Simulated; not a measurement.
System: H3GeSeO, charge 0, doublet. H3GeSeO (SMILES [O][Se][GeH3], doublet).
B3LYP-D3(BJ)/def2-TZVP minimum from the program:
```xyz
6

Se     0.5730    -0.5069     0.8003
Ge    -0.8691     0.7853    -0.6786
H     -1.7791     1.6564     0.2037
H      0.0370     1.6458    -1.5673
H     -1.6855    -0.2113    -1.5102
O      1.4696    -1.3731    -0.3278
```
Charge 0, spin multiplicity 2.

Total energies in hartree. Radicals and triplets start from unrestricted determinants; spin-orbit coupling is neglected. Cores are frozen in correlated methods (noble-gas shells, and filled d and f shells in the p block). No relativity. For partners of very few electrons the exact lower level stands in for a higher one. The T1 diagnostic of H3GeOSe ([O][Se][GeH3], doublet) reaches 0.048 in the sets run.

```csv
species,HF/cc-pVTZ,CCSD(T)/cc-pVTZ,HF/cc-pVQZ,CCSD(T)/cc-pVQZ,CCSD(T)/cc-pVDZ,CCSDT(Q)/cc-pVDZ
"1: H3GeSeO (SMILES [O][Se][GeH3], doublet)",-4551.88975,-4552.43734,-4551.90397,-4552.49105,-4552.13385,-4552.13720
2: Se (triplet),-2399.87209,-2399.99441,-2399.87500,-2400.00700,-2399.88510,-2399.88538
3: Ge (triplet),-2075.36107,-2075.42794,-2075.36359,-2075.43284,-2075.34866,-2075.34895
4: H (doublet),-0.49981,-0.49981,-0.49995,-0.49995,-0.49928,-0.49928
5: O (triplet),-74.81176,-74.97396,-74.81729,-74.99357,-74.90995,-74.91013
```

Q: Work out the atomisation energy (electronic, to ground-state atoms) in kcal/mol: take Hartree-Fock from cc-pVQZ, extrapolate the CCSD(T) correlation energy as X^-3 (X = 3, 4), and add CCSDT(Q) - CCSD(T) in cc-pVDZ. 1 hartree = 627.51 kcal/mol.

A: 
Species 1: correlation (64·(-0.58708) - 27·(-0.54759))/37 = -0.61590; step -0.00335; E1 = -4551.90397 + (-0.61590) + (-0.00335) = -4552.52322
Species 2: correlation (64·(-0.13200) - 27·(-0.12232))/37 = -0.13906; step -0.00028; E2 = -2399.87500 + (-0.13906) + (-0.00028) = -2400.01434
Species 3: correlation (64·(-0.06925) - 27·(-0.06687))/37 = -0.07099; step -0.00029; E3 = -2075.36359 + (-0.07099) + (-0.00029) = -2075.43487
Species 4: correlation (64·(0.00000) - 27·(0.00000))/37 = 0.00000; step +0.00000; E4 = -0.49995 + (0.00000) + (+0.00000) = -0.49995
Species 5: correlation (64·(-0.17628) - 27·(-0.16220))/37 = -0.18655; step -0.00018; E5 = -74.81729 + (-0.18655) + (-0.00018) = -75.00402
-1·E1 +1·E2 +1·E3 +3·E4 +1·E5 = 0.57014 hartree = 357.8 kcal/mol.
